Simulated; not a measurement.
Geometry (Å), basis def2-TZVPD:
```xyz
4

Ge    -0.03011    -0.04440    -0.05546
H      0.64973    -0.63248     1.29876
H     -0.88409     1.06107     0.77554
H      1.19777     0.99228    -0.29945
```

Output of a run of the program:

```
WARN dft: RAYON_NUM_THREADS=1 ignored (pool sized by the plan → 1); use --threads N
Functional definition: wB97M-V
integrals: 0.03 GiB planned
567 factors; their error is unknown
integrals: 0.06 GiB planned
181 factors; integrals over basis functions are off by at most 1.3e-5 eV
mean field: 0.28 GiB planned
mean field evaluation 1: about -56562.7773 eV, gradient 2.2e1 eV
mean field evaluation 2: about -56562.9447 eV, gradient 2.3e1 eV
mean field evaluation 4: about -56563.3001 eV, gradient 4.4e-1 eV
mean field evaluation 8: about -56563.4416 eV, gradient 7.1e-3 eV
mean field evaluation 16: about -56563.4416 eV, gradient 8.2e-6 eV
mean field -56563.44157226 eV, -2078.6681377030 hartree, gradient 8.2e-6 eV, S^2 0.000000; 0 other end points of the search recorded, 0 dependent functions left out
the calculation of the forces begins
reference -56563.44161351 eV, -2078.6681392188 hartree; 18, 18 occupied and 63, 63 virtual orbitals, 567 factors
Total energy: -56563.44161351 eV, -2078.6681392188 hartree
Atom 0 at    -0.030107    -0.044403    -0.055464 Å, force     0.116938     0.172444     0.215361 eV/Å
Atom 1 at     0.649735    -0.632476     1.298756 Å, force    -0.072433     0.055144    -0.143781 eV/Å
Atom 2 at    -0.884086     1.061072     0.775542 Å, force     0.083737    -0.117289    -0.090508 eV/Å
Atom 3 at     1.197767     0.992285    -0.299454 Å, force    -0.128243    -0.110300     0.018929 eV/Å
Dipole moment:    -0.068206    -0.100593    -0.125653 e Å
```

Task: Write an input that produces this run.

Result: This is not unique; one that fits is 
Input:
```yaml
crystal:
  periodic: [false, false, false]
  atoms:
    - {symbol: Ge, position_ang: [-0.03010674, -0.04440254, -0.05546388]}
    - {symbol: H, position_ang: [0.64973470, -0.63247593, 1.29875633]}
    - {symbol: H, position_ang: [-0.88408644, 1.06107216, 0.77554240]}
    - {symbol: H, position_ang: [1.19776738, 0.99228490, -0.29945444]}
basis:
  gaussian:
    orbitals: def2-TZVPD
hamiltonian:
  xc: {name: wB97M-V}
total_charge: -1
output: {forces: true}
```
